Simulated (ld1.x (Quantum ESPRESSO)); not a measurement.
## europium: RRKJ pseudisation with PBE, scalar-relativistic reference atom.

```
Element                 : europium
Generator               : ld1.x (Quantum ESPRESSO) 7.5
Type                    : norm-conserving RRKJ (Kleinman–Bylander form)
Functional              : PBE
Relativity              : scalar-relativistic
Frozen core             : [Kr] 4d10
Valence charge          : 17
Reference configuration : 4f7 5s2 5p6 5d0 6s2 6p0
Partial waves           : 5s (bound): rc 1.65 bohr; 5p (bound): rc 2.30 bohr; 4f (bound): rc 1.00 bohr; 5d (bound, empty): rc 2.60 bohr
Local potential         : the d channel
Core correction         : none
rho0                    : 0.001
```

Occupied shells without a wave of their own: 6s. They enter only through the test configuration that unscreens the potential.

All-electron outer shells of the reference configuration (PBE, scalar-relativistic, ld1.x):

```tsv
shell	level (eV)	outermost node (bohr)	outermost maximum (bohr)
4p	-258.32	0.30	0.55
4d	-134.83	0.27	0.57
5s	-44.66	0.67	1.23
5p	-23.77	0.72	1.41
6s	-3.62	1.67	3.60
4f	-2.72	–	0.60
5d	-1.56	0.82	2.16
6p	-1.20	2.02	4.93
```

Task: Does the generator finish with these settings?

Result: No. ld1.x (Quantum ESPRESSO) 7.5 stopped with "run_pseudo: Errors in PS-KS equation": the pseudo-atom solver did not find the valence states with the expected number of nodes, which is the usual sign of a ghost state. Before that it printed "Warning: n=2, l=0 expected 1 nodes, found 2".

Time and hardware: the run behind this lasted 0.55 s of wall time on one thread (processor not recorded).
